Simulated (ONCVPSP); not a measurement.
## Building the ONCV potential for Np (Z = 93) (LDA (Perdew-Wang 92), fully relativistic).

Np, optimised norm-conserving Vanderbilt (ONCV), made with ONCVPSP 4.0.1 (LDA (Perdew-Wang 92), fully relativistic). Core [Xe] 4f14 5d10, reference 5f4 6s2 6p6 6d1 7s2. Waves: 6s+7s: rc 2.50 bohr, ncon 3, nbas 6, qcut 5.6 1/bohr, 2 projectors; 6p: rc 2.95 bohr, ncon 4, nbas 7, qcut 4.9 1/bohr, 1 projector; 6d: rc 3.60 bohr, ncon 3, nbas 7, qcut 4.7 1/bohr, 2 projectors, debl 0.7 Ha; 5f: rc 1.45 bohr, ncon 5, nbas 9, qcut 14.3 1/bohr, 2 projectors, debl 0.4 Ha. Local part: polynomial inside 1.30 bohr (lpopt 5, dvloc0 2 Ha). Core correction: Teter function, fcfact 3.25, rcfact 1.6.

Open shells are filled in proportion to 2j + 1.

Poles of the logarithmic derivatives, all-electron (AE) and pseudo (PS). Narrow ghost or core levels that the grid stepped over were put in at their known energies. s: poles at -1.7, 2.5 (AE) and -2.5, -1.7, 2.5 (PS) Ha. p3/2: poles at -0.7, 2.2 (AE) and -0.9, -0.7, 2.2 (PS) Ha. p1/2: poles at -1.1, 1.7 (AE) and -1.1, -0.2, 2.0 (PS) Ha. d5/2: poles at 0.2, 2.0, 4.9 (AE) and 0.2, 2.0, 3.1 (PS) Ha. d3/2: poles at 0.1, 1.9, 4.8 (AE) and 0.1, 1.9, 3.5 (PS) Ha. f7/2: poles at 1.4 (AE) and 1.4 (PS) Ha. f5/2: poles at 1.3 (AE) and 1.3 (PS) Ha. Test radii: s 2.54, p3/2 3.00, p1/2 3.00, d5/2 3.66, d3/2 3.66, f7/2 1.47, f5/2 1.47 bohr.

* Cutoffs needed: 59 Ha and 69 Ha (the cutoffs (Ha) at which the residual kinetic energy of the hardest occupied pseudo-wave falls to 1 and 0.1 mHa per electron)
* Ghost test: ghosts flagged at negative energy: s at -68.2 eV, p3/2 at -24.5 eV, p1/2 at -6.2 eV; GHOST(+) flagged for d3/2 at 94.7 eV; a true bound ghost makes a file unfit for plane-wave use
* Configuration tests: 2 of 4 tests not solved or not reliable
* rms error of d²Exc/dni dnj: 7.19 mHa without and 2.58 mHa with the model core

The ONCVPSP run behind this took 7 s (wall time) on one thread (processor not recorded).
